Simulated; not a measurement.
ZrCp2Cl2 (C10H10Cl2Zr). Total charge 0; singlet. Geometry PBE-D4/def2-SVP.

```tsv
atom	x (Å)	y (Å)	z (Å)
Zr1	0.650	-0.187	-0.162
C2	-0.737	1.631	0.910
C3	0.236	2.292	0.109
C4	1.520	2.056	0.693
C5	1.340	1.244	1.841
C6	-0.053	0.955	1.967
H7	-1.821	1.642	0.748
H8	0.040	2.879	-0.797
H9	2.479	2.408	0.295
H10	2.136	0.857	2.487
H11	-0.515	0.346	2.754
C12	-1.631	-1.238	-0.007
C13	-0.724	-2.326	-0.130
C14	-0.124	-2.259	-1.423
C15	-0.683	-1.145	-2.111
C16	-1.600	-0.499	-1.236
H17	-2.256	-1.016	0.867
H18	-0.495	-3.066	0.646
H19	0.652	-2.932	-1.808
H20	-0.415	-0.815	-3.121
H21	-2.198	0.389	-1.474
Cl22	2.026	0.462	-2.049
Cl23	2.174	-1.675	0.999
```

In the def2 sets Zr takes a core potential; there is no spin–orbit coupling. B3LYP takes the VWN-RPA correlation.

Q: Estimate the orbital energies around the gap (eV) with PBE-D4/def2-SVP, PBE-D4/def2-TZVP, revPBE-D4/def2-TZVP, B3LYP-D4/def2-TZVP, PBE0-D4/def2-TZVP.

A: 
```json
{"orbital": "HOMO−13", "PBE-D4/def2-SVP": "-9.66", "PBE-D4/def2-TZVP": "-9.66", "revPBE-D4/def2-TZVP": "-9.61", "B3LYP-D4/def2-TZVP": "-10.96", "PBE0-D4/def2-TZVP": "-11.22"}
{"orbital": "HOMO−12", "PBE-D4/def2-SVP": "-9.65", "PBE-D4/def2-TZVP": "-9.65", "revPBE-D4/def2-TZVP": "-9.59", "B3LYP-D4/def2-TZVP": "-10.89", "PBE0-D4/def2-TZVP": "-11.17"}
{"orbital": "HOMO−11", "PBE-D4/def2-SVP": "-9.56", "PBE-D4/def2-TZVP": "-9.57", "revPBE-D4/def2-TZVP": "-9.52", "B3LYP-D4/def2-TZVP": "-10.87", "PBE0-D4/def2-TZVP": "-11.13"}
{"orbital": "HOMO−10", "PBE-D4/def2-SVP": "-9.56", "PBE-D4/def2-TZVP": "-9.57", "revPBE-D4/def2-TZVP": "-9.51", "B3LYP-D4/def2-TZVP": "-10.80", "PBE0-D4/def2-TZVP": "-11.11"}
{"orbital": "HOMO−9", "PBE-D4/def2-SVP": "-8.03", "PBE-D4/def2-TZVP": "-8.07", "revPBE-D4/def2-TZVP": "-8.00", "B3LYP-D4/def2-TZVP": "-9.14", "PBE0-D4/def2-TZVP": "-9.42"}
{"orbital": "HOMO−8", "PBE-D4/def2-SVP": "-7.99", "PBE-D4/def2-TZVP": "-8.04", "revPBE-D4/def2-TZVP": "-7.96", "B3LYP-D4/def2-TZVP": "-9.09", "PBE0-D4/def2-TZVP": "-9.37"}
{"orbital": "HOMO−7", "PBE-D4/def2-SVP": "-7.70", "PBE-D4/def2-TZVP": "-7.75", "revPBE-D4/def2-TZVP": "-7.67", "B3LYP-D4/def2-TZVP": "-8.76", "PBE0-D4/def2-TZVP": "-9.06"}
{"orbital": "HOMO−6", "PBE-D4/def2-SVP": "-7.55", "PBE-D4/def2-TZVP": "-7.63", "revPBE-D4/def2-TZVP": "-7.54", "B3LYP-D4/def2-TZVP": "-8.66", "PBE0-D4/def2-TZVP": "-8.94"}
{"orbital": "HOMO−5", "PBE-D4/def2-SVP": "-7.44", "PBE-D4/def2-TZVP": "-7.51", "revPBE-D4/def2-TZVP": "-7.43", "B3LYP-D4/def2-TZVP": "-8.55", "PBE0-D4/def2-TZVP": "-8.84"}
{"orbital": "HOMO−4", "PBE-D4/def2-SVP": "-7.10", "PBE-D4/def2-TZVP": "-7.17", "revPBE-D4/def2-TZVP": "-7.09", "B3LYP-D4/def2-TZVP": "-8.14", "PBE0-D4/def2-TZVP": "-8.42"}
{"orbital": "HOMO−3", "PBE-D4/def2-SVP": "-7.05", "PBE-D4/def2-TZVP": "-7.07", "revPBE-D4/def2-TZVP": "-6.99", "B3LYP-D4/def2-TZVP": "-7.91", "PBE0-D4/def2-TZVP": "-8.18"}
{"orbital": "HOMO−2", "PBE-D4/def2-SVP": "-6.30", "PBE-D4/def2-TZVP": "-6.34", "revPBE-D4/def2-TZVP": "-6.27", "B3LYP-D4/def2-TZVP": "-7.17", "PBE0-D4/def2-TZVP": "-7.41"}
{"orbital": "HOMO−1", "PBE-D4/def2-SVP": "-6.10", "PBE-D4/def2-TZVP": "-6.16", "revPBE-D4/def2-TZVP": "-6.09", "B3LYP-D4/def2-TZVP": "-7.03", "PBE0-D4/def2-TZVP": "-7.26"}
{"orbital": "HOMO", "PBE-D4/def2-SVP": "-5.90", "PBE-D4/def2-TZVP": "-5.93", "revPBE-D4/def2-TZVP": "-5.86", "B3LYP-D4/def2-TZVP": "-6.72", "PBE0-D4/def2-TZVP": "-6.94"}
{"orbital": "LUMO", "PBE-D4/def2-SVP": "-2.59", "PBE-D4/def2-TZVP": "-2.67", "revPBE-D4/def2-TZVP": "-2.57", "B3LYP-D4/def2-TZVP": "-2.03", "PBE0-D4/def2-TZVP": "-1.84"}
{"orbital": "LUMO+1", "PBE-D4/def2-SVP": "-1.61", "PBE-D4/def2-TZVP": "-1.69", "revPBE-D4/def2-TZVP": "-1.59", "B3LYP-D4/def2-TZVP": "-1.04", "PBE0-D4/def2-TZVP": "-0.86"}
{"orbital": "LUMO+2", "PBE-D4/def2-SVP": "-1.36", "PBE-D4/def2-TZVP": "-1.44", "revPBE-D4/def2-TZVP": "-1.35", "B3LYP-D4/def2-TZVP": "-0.80", "PBE0-D4/def2-TZVP": "-0.56"}
{"orbital": "LUMO+3", "PBE-D4/def2-SVP": "-0.93", "PBE-D4/def2-TZVP": "-1.04", "revPBE-D4/def2-TZVP": "-0.95", "B3LYP-D4/def2-TZVP": "-0.39", "PBE0-D4/def2-TZVP": "-0.15"}
{"orbital": "LUMO+4", "PBE-D4/def2-SVP": "-0.57", "PBE-D4/def2-TZVP": "-0.72", "revPBE-D4/def2-TZVP": "-0.65", "B3LYP-D4/def2-TZVP": "-0.18", "PBE0-D4/def2-TZVP": "0.07"}
{"orbital": "LUMO+5", "PBE-D4/def2-SVP": "-0.17", "PBE-D4/def2-TZVP": "-0.43", "revPBE-D4/def2-TZVP": "-0.38", "B3LYP-D4/def2-TZVP": "0.08", "PBE0-D4/def2-TZVP": "0.33"}
```

Wall-clock times with 23 atoms in the input: PBE-D4/def2-SVP single point, 6 s; revPBE-D4/def2-TZVP single point, 13 s; PBE-D4/def2-TZVP single point, 16 s; B3LYP-D4/def2-TZVP single point, 28 s; PBE0-D4/def2-TZVP single point, 28 s. They ran on 4 threads of Arm Neoverse V2. Launch command: `dft run in.yaml --threads 4 --pin off --events-out ev --progress --plain --max-ram 6963MiB`. This isn't a like-for-like benchmark. The hosts were shared with other jobs. The program was a development build.
